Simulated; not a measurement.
(1) Predict a relaxed structure of AlCl2(vinyl) (C2H3AlCl2), charge 0, singlet, at PBE0-D4/def2-SVP.

Answers

(1) 
Cartesian coordinates in Å:
```
Al 0.6325 1.2098 -0.3573
Cl 0.2181 3.0700 -1.2259
Cl 2.6025 0.8318 0.2572
C -0.7130 -0.1409 -0.1083
C -0.4160 -1.3224 0.4554
H -1.7524 0.0270 -0.4207
H 0.5977 -1.5694 0.7937
H -1.1693 -2.1060 0.6059
```
Point group Cs (tolerance 0.1 Å). This is one stationary point.

The PBE0-D4/def2-SVP relaxation behind this (8 atoms in its input) took 9 s (wall time) on 4 threads of Arm Neoverse V2. The host was shared, so the time is rough. The program was a development build.
